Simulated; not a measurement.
Computed with an electronic-structure code on PBE0-D4/def2-TZVP structures; ΔE is electronic, products minus reactants. CCSD(T)/CBS is the MP2 limit (def2-TZVPP, def2-QZVPP) plus CCSD(T) − MP2 in def2-TZVPP, frozen cores. DFT in def2-TZVPP. For Ge, Se outer-core shells are correlated without core-valence functions, which leaves a few kJ/mol of doubt a bond. Scalar relativity is left out up to krypton. Each species was taken in one conformer, which may not be the lowest. Close contacts that the SMILES don't draw, and that count in the energies: Se···B 2.35 Å in `CBC[SeH]`.

Reaction (formal exchange of groups at the Se–C bond): `CBC[SeH]` + `C[O][GeH]([F])[F]` → `C[O][Ge]([F])([F])[SeH]` + `CBC`

| level | ΔE (eV) |
| --- | --- |
| r2SCAN-D4 | -0.85 |
| MP2/def2-TZVPP | -0.74 |

What does CCSD(T)/CBS give? (Best estimate.)

Computed: -0.80 eV. The listed levels differ from it by -0.05, 0.06 eV.

Largest T1 diagnostic among the species: 0.012.

In def2-TZVPP, CCSD(T) changes the Hartree–Fock value by +0.31 eV (the triples alone add +0.05 eV) and MP2 changes it by +0.33 eV. From PBE to PBE0 (25 % exact exchange), in def2-TZVPP and without D4, ΔE moves by −0.04 eV.

CCSD(T)/CBS has its own doubt, a few kJ/mol and more with outer-core shells, so smaller differences from it don't rank the levels.

Wall-clock times of runs on species here: PBE0-D4/def2-TZVP vibrational analysis (3 runs), 88 s to 3.4 min each. They ran on 2 to 4 threads of Arm Neoverse N1 or Arm Neoverse V2 (where recorded). Some shared hosts; development build.
